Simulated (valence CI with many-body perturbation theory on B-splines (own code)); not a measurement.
# Energy levels of Th VIII

Level of theory: relativistic CI+MBPT: five valence electrons over a frozen Dirac-Fock core [Xe] 4f14 5d10, a basis of 9 s, 9 p, 8 d, 6 f, 3 g, 1 h functions for each j, with the one-electron correlation potential Σ1 (screened to all orders), the two-electron term Σ2, the three-electron term Σ3, Breit, model QED; selected single and double excitations, second order for the rest, scaled by the run's own slope (own B-spline code, finite nucleus).

No measured spectrum was set against this ion. As an estimate, levels hold to about 250 cm⁻¹ or 0.2 % of their energy and the worst to 1 %, as in measured heavy ions of charge 2 to 7; those with d or f electrons hold less well. Among the levels kept, up to 970 cm⁻¹ of a level comes from second order outside the variational space, and about a tenth of that is noise between levels of different J, which matters for small intervals.

Levels 1 to 38 of 38, with energies above the lowest level, (6s^2 6p1/2^2 6p3/2) J=3/2. "Leading %" is the weight of the configuration and term that name the level; weights of strongly mixed levels are sums over their largest components and can fall short, so below about 35 % the name and the second component can differ from the true leading terms, or belong to a minority configuration. In the jj column 3d3/2^4 stands for four electrons in 3d with j = 3/2. Lifetimes count E1, E2, E3, M1 and M2 decay at the calculated energies, and are blank where another channel may lead or the interval is too uncertain; long ones can be off by a factor of two.

```tsv
No.	Configuration	Term	J	E (cm⁻¹)	Leading %	Lifetime	g	Leading jj
1	6s2.6p3	2P°	3/2	0.0	42		1.415	6s^2 6p1/2^2 6p3/2 (96 %)
2	6s2.6p3	4S°	3/2	67576	51	156 μs	1.428	6s^2 6p1/2 6p3/2^2 (96 %)
3	6s2.6p3	2D°	5/2	75918	94	643 μs	1.197	6s^2 6p1/2 6p3/2^2 (94 %)
4	6s2.6p3	2P°	1/2	89596	96	165 μs	0.665	6s^2 6p1/2 6p3/2^2 (96 %)
5	5f.6s2.6p2	4G°	5/2	115110	37	794 μs	0.836	5f5/2 6s^2 6p1/2^2 (94 %)
6	5f.6s2.6p2	2F°	7/2	123430	27	317 μs	1.149	5f7/2 6s^2 6p1/2^2 (95 %)
7	6s2.6p3	2P°	3/2	158090	52	57.9 μs	1.285	6s^2 6p3/2^3 (91 %)
8	5f.6s2.6p2	2G°	7/2	179020	51	464 μs	0.941	5f5/2 6s^2 6p1/2 6p3/2 (94 %)
9	5f.6s2.6p2	4G°	5/2	180410	43	84.1 μs	0.924	5f5/2 6s^2 6p1/2 6p3/2 (95 %)
10	5f.6s2.6p2	4F°	3/2	185120	68	139 μs	0.578	5f5/2 6s^2 6p1/2 6p3/2 (97 %)
11	5f.6s2.6p2	4G°	9/2	186460	67	436 μs	1.129	5f7/2 6s^2 6p1/2 6p3/2 (54 %)
12	5f.6s2.6p2	4D°	7/2	186890	50	71.1 μs	1.200	5f7/2 6s^2 6p1/2 6p3/2 (72 %)
13	5f.6s2.6p2	4F°	9/2	189010	44	514 μs	1.195	5f7/2 6s^2 6p1/2 6p3/2 (70 %)
14	5f.6s2.6p2	2D°	5/2	190590	36	165 μs	1.151	5f7/2 6s^2 6p1/2 6p3/2 (89 %)
15	5f.6s2.6p2	2F°	5/2	193680	43	35.3 μs	1.075	5f5/2 6s^2 6p1/2 6p3/2 (88 %)
16	5f.6s2.6p2	2F°	7/2	195630	50	146 μs	1.137	5f7/2 6s^2 6p1/2 6p3/2 (80 %)
17	5f.6s2.6p2	2H°	11/2	196260	51	3.95 ms	1.176	5f7/2 6s^2 6p1/2 6p3/2 (95 %)
18	5f.6s2.6p2	4D°	3/2	198170	43	28.3 μs	1.055	5f5/2 6s^2 6p1/2 6p3/2 (82 %)
19	5f.6s2.6p2	4D°	1/2	199790	52	23.9 μs	0.308	5f5/2 6s^2 6p1/2 6p3/2 (92 %)
20	6s2.6p2.6d	4F	3/2	200330	35	918 ps	0.811	6s^2 6p1/2^2 6d3/2 (90 %)
21	5f.6s2.6p2	2F°	7/2	201260	48	34.3 μs	1.052	5f5/2 6s^2 6p1/2 6p3/2 (57 %)
22	5f.6s2.6p2	2G°	9/2	201760	56	204 μs	1.050	5f7/2 6s^2 6p1/2 6p3/2 (70 %)
23	6s.6p4	4P	5/2	206370	52	983 ps	1.446	6s 6p1/2^2 6p3/2^2 (64 %)
24	5f.6s2.6p2	2D°	3/2	207110	60	95.3 μs	0.955	5f7/2 6s^2 6p1/2 6p3/2 (85 %)
25	5f.6s2.6p2	2F°	5/2	207530	56	160 μs	0.967	5f7/2 6s^2 6p1/2 6p3/2 (94 %)
26	6s.6p4	4P	5/2	225060	20	66.9 ps	1.255	6s^2 6p1/2^2 6d5/2 (64 %)
27	6s.6p4	2S	1/2	235580	44	267 ps	2.231	6s 6p1/2^2 6p3/2^2 (81 %)
28	6s.6p4	2D	3/2	236640	28	88.4 ps	1.167	6s 6p1/2^2 6p3/2^2 (71 %)
29	5f.6s2.6p2	2F°	5/2	262860	37	23.7 μs	0.997	5f5/2 6s^2 6p3/2^2 (96 %)
30	5f.6s2.6p2	4F°	7/2	264010	29	15.5 μs	1.158	5f5/2 6s^2 6p3/2^2 (66 %)
31	5f.6s2.6p2	2D°	3/2	265160	56	13.5 μs	0.790	5f5/2 6s^2 6p3/2^2 (82 %)
32	5f.6s2.6p2	4F°	9/2	265720	44	104 μs	1.220	5f7/2 6s^2 6p3/2^2 (92 %)
33	5f.6s2.6p2	4G°	11/2	268300	51	117 μs	1.187	5f7/2 6s^2 6p3/2^2 (94 %)
34	6s2.6p2.6d	2F	5/2	269540	45	835 ps	0.967	6s^2 6p1/2 6p3/2 6d3/2 (91 %)
35	5f.6s2.6p2	2G°	9/2	269970	47	32.7 μs	1.040	5f5/2 6s^2 6p3/2^2 (90 %)
36	6s2.6p2.6d	4F	3/2	270120	30	269 ps	0.941	6s^2 6p1/2 6p3/2 6d3/2 (88 %)
37	6s2.6p2.6d	4D	1/2	270820	68	1.04 ns	0.355	6s^2 6p1/2 6p3/2 6d3/2 (89 %)
38	5f.6s2.6p2	2P°	1/2	271300	51	12.9 μs	0.354	5f5/2 6s^2 6p3/2^2 (91 %)
```

The ionisation energy to 6s2.6p2 3P_0 of the next ion comes out as 95.997 eV (NIST: 95 ± 2.1 eV (theoretical)). All 38 levels together are meant to be complete up to 275660 cm⁻¹.

The calculation behind this took 5.5 min (wall time) on one thread of Arm Neoverse V1. The host was shared with other jobs, which can slow a run.
